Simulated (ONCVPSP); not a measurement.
Dy (Z = 66): ONCV pseudisation with BLYP, scalar-relativistic reference atom.

ONCVPSP 4.0.1 was run on this input:

```
# ATOM AND REFERENCE CONFIGURATION
# atsym  z   nc   nv     iexc    psfile
  Dy 66.00    9    5  -106131      upf
#
#   n    l    f
    1    0    2.00
    2    0    2.00
    2    1    6.00
    3    0    2.00
    3    1    6.00
    3    2   10.00
    4    0    2.00
    4    1    6.00
    4    2   10.00
    4    3    9.00
    5    0    2.00
    5    1    6.00
    5    2    1.00
    6    0    2.00
#
# PSEUDOPOTENTIAL AND OPTIMIZATION
# lmax
    3
#
#   l,   rc,      ep,       ncon, nbas, qcut
    0    2.30    0.00    4    7    4.20
    1    2.25    0.00    4    9    7.40
    2    2.45    0.00    5    8    3.50
    3    0.80    0.00    4    9   19.80
#
# LOCAL POTENTIAL
# lloc, lpopt,  rc(5),   dvloc0
    4    5    0.70    0.00
#
# VANDERBILT-KLEINMAN-BYLANDER PROJECTORs
# l, nproj, debl
    0    2    4.00
    1    2    1.20
    2    3    3.00
    3    2    2.20
#
# MODEL CORE CHARGE
# icmod, fcfact, rcfact
    4    0.65    0.00
#
# LOG DERIVATIVE ANALYSIS
# epsh1, epsh2, depsh
   -3.00    5.00    0.02
#
# OUTPUT GRID
# rlmax, drl
    6.00    0.01
#
# TEST CONFIGURATIONS
# ncnf
    4
# nvcnf
#   n    l    f
    5
    4    3   10.00
    5    0    2.00
    5    1    6.00
    5    2    0.00
    6    0    2.00
#
    5
    4    3   10.00
    5    0    2.00
    5    1    6.00
    5    2    0.00
    6    0    1.00
#
    5
    4    3   10.00
    5    0    2.00
    5    1    6.00
    5    2    0.00
    6    0    0.00
#
    5
    4    3   10.00
    5    0    1.00
    5    1    6.00
    5    2    0.00
    6    0    2.00
#
```

Command:

```bash
oncvpsp.x < Dy.dat > Dy.out
```

Output (shortened: citation, most of the input echo, consistency checks and plot data are left out):

```
[... start of the log left out ...]

   4   3       -0.328222       -0.299276    767.47

 Testing for highly-localized positive-energy ghosts
       l    <radius>/rc     E Basis Diag.   E Cutoff

       0        0.935645        2.924868     35.81  WARNING - GHOST(+)

       2        0.568924       10.958384     73.53  WARNING - GHOST(+)

Test configuration 0

   n   l     f        eae           eps        diff
   1   0  2.0000-1972.53460368
   2   0  2.0000 -328.68470252
   2   1  6.0000 -291.65598851
   3   0  2.0000  -73.37541611
   3   1  6.0000  -62.01156395
   3   2 10.0000  -47.40120393
   4   0  2.0000  -14.71585505
   4   1  6.0000  -10.97030909
   4   2 10.0000   -5.87120321
   4   3  9.0000   -0.32839744   -0.32822246    1.75D-04
   5   0  2.0000   -1.93289270   -1.93289166    1.04D-06
   5   1  6.0000   -1.03896616   -1.03896616    0.00D+00
   5   2  1.0000   -0.07964994   -0.07965136   -1.42D-06
   6   0  2.0000   -0.15168697   -0.15168607    9.01D-07

    Total energies and differences
      AE_ref= -1.21579404D+04  AE_tst= -1.21579404D+04  dif=  0.00D+00
      PS_ref= -1.50227174D+02  PS_tst= -1.50227174D+02  dif=  2.22D-12
      PSP excitation error= -2.22D-12

Test configuration 1

sratom123: lschfb convergence ERROR n,l,iter=   4   3   4
```

The run stopped because the all-electron bound-state solver failed for one shell.

The run took about 6.1 s on one core of a shared server CPU.
